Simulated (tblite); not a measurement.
Species: C3H4OSi.
SMILES with atom numbers: `[O:1]=[c:2]1[cH:3][c:4]1[SiH3:5]` (hydrogens: H6 on C3; H7, H8, H9 on Si5)

Level: GFN2-xTB in tblite, geometry and Hessian alike; calculated harmonic values, unscaled, isolated species. Errors from tens to a few hundred cm⁻¹ against measured bands are possible. Modes of hydrogen on silicon can be 10 to 20 % off.

Harmonic wavenumbers (cm⁻¹): 54.6, 147.4, 201.7, 450.4, 487.8, 528.0, 548.1, 577.6, 742.0, 758.3, 779.0, 780.8, 851.1, 981.5, 1049.2, 1624.1, 2059.1, 2269.2, 2292.2, 2293.1, 3168.2.

A = 11308, B = 2219, C = 1896 MHz; mass 84.003 u (most abundant isotopes); point group Cs, symmetry number 1.

Question: Zero-point energy?

Answer: ½Σν̃ = 11322 cm⁻¹ = 135.44 kJ/mol.

Question: What is S at 500 K and 1 bar for an ideal gas of classical rigid rotors and harmonic oscillators?

Answer: Translation 174.86, rotation 116.55, vibration 101.21: S = 392.6 J/(mol K).

Question: And Cp and H(500 K) − H(0)?

Answer: Cp = 132.80 J/(mol K), of which vibrations give 99.54 (their classical limit is 21 R = 174.6); H(500 K) − H(0) = 43.17 kJ/mol without the zero-point energy, 26.54 from vibrations.

Question: Which modes carry the vibrational entropy at 500 K?

Answer: 54.6 cm⁻¹: 23.71; 147.4 cm⁻¹: 15.51; 201.7 cm⁻¹: 12.95; 450.4 cm⁻¹: 6.72; 487.8 cm⁻¹: 6.15; 528.0 cm⁻¹: 5.59 J/(mol K); the other 15 give 30.58 together.

Question: What must be added to the electronic energy to get the Gibbs energy at 500 K and 1 bar?

Answer: ZPE + [H(500 K) − H(0)] − T·S = 135.44 + 43.17 − 196.31 = -17.70 kJ/mol.

Question: How do the functions run with temperature in this model?

Answer: 
```csv
T (K),S (J/(mol K)),Cp (J/(mol K)),H − H(0) (kJ/mol),G − H(0) (kJ/mol),ln q(vib)
100,254.0,52.8,4.28,-21.13,0.80
200,297.3,76.2,10.66,-48.80,1.97
300,333.0,100.5,19.53,-80.35,3.21
800,461.6,160.0,87.49,-281.76,9.43
1000,498.6,171.5,120.70,-377.87,11.63
```

q(vib) and H(0) count from the zero-point level.

Hindered rotation and anharmonicity are outside this model.

Time and hardware: the GFN2-xTB harmonic vibrations run behind this (9 atoms in its input) took 0.17 s of wall time on one thread of Arm Neoverse V1. The host was shared, so the time is rough.
